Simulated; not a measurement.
All-electron atom: Fm85+ in [Ne] 3s2 3p3. All-electron calculation, Dirac Kohn-Sham, BLYP, spin-unpolarised, spherical densities, finite nucleus; open shells fill j = l - 1/2 first; Fermi nuclear charge, rms radius 5.89 fm (estimated from 0.836 A^(1/3) + 0.57 fm). Program: a radial shooting solver on a logarithmic mesh with Libxc functionals.

Normalised radial functions P(r) = r R(r) (large component), r in bohr:

| r | 1s1/2 | 2p1/2 | 3p3/2 |
|---|---|---|---|
| 0.0006217 | 2.5970 | 0.2085 | 0.0074 |
| 0.0007715 | 2.9741 | 0.2499 | 0.0110 |
| 0.0009499 | 3.3754 | 0.2978 | 0.0160 |
| 0.001179 | 3.8313 | 0.3580 | 0.0236 |
| 0.001463 | 4.3234 | 0.4318 | 0.0348 |
| 0.001816 | 4.8445 | 0.5229 | 0.0511 |
| 0.002236 | 5.3617 | 0.6312 | 0.0737 |
| 0.002775 | 5.8960 | 0.7708 | 0.1072 |
| 0.003444 | 6.3998 | 0.9447 | 0.1548 |
| 0.004274 | 6.8360 | 1.1610 | 0.2217 |
| 0.005263 | 7.1490 | 1.4170 | 0.3103 |
| 0.006531 | 7.3113 | 1.7400 | 0.4342 |
| 0.008106 | 7.2546 | 2.1259 | 0.5975 |
| 0.01006 | 6.9333 | 2.5733 | 0.8053 |
| 0.01239 | 6.3529 | 3.0501 | 1.0465 |
| 0.01537 | 5.4843 | 3.5636 | 1.3280 |
| 0.01908 | 4.4107 | 4.0437 | 1.6107 |
| 0.02368 | 3.2493 | 4.4131 | 1.8375 |
| 0.02916 | 2.1851 | 4.5768 | 1.9217 |
| 0.03618 | 1.2687 | 4.4614 | 1.7639 |
| 0.04491 | 0.6241 | 4.0083 | 1.2555 |
| 0.05574 | 0.2500 | 3.2504 | 0.3580 |
| 0.06917 | 0.0776 | 2.3189 | -0.8328 |
| 0.08517 | 0.0187 | 1.4411 | -2.0039 |
| 0.1057 | 0.0029 | 0.7246 | -2.8646 |
| 0.1312 | 0.0003 | 0.2851 | -3.0363 |
| 0.1628 | 0.0000 | 0.0828 | -2.4848 |
| 0.2005 | 0.0000 | 0.0176 | -1.5850 |
| 0.2488 | 0.0000 | 0.0022 | -0.7334 |
| 0.3088 | 0.0000 | 0.0002 | -0.2355 |
| 0.3832 | 0.0000 | 0.0000 | -0.0493 |

1s1/2: eigenvalue -150649 eV, 0 radial nodes, <r> = 0.0120 bohr, 90 % of the charge inside 0.0225 bohr. 2p1/2: eigenvalue -34848 eV, 0 radial nodes, <r> = 0.0391 bohr, 90 % of the charge inside 0.0669 bohr. 3p3/2: eigenvalue -12321.9 eV, 1 radial node at r = 0.0597 bohr, <r> = 0.130 bohr, 90 % of the charge inside 0.193 bohr.

Timing: the run behind this took 0.05 s of wall time on one thread (processor not recorded).
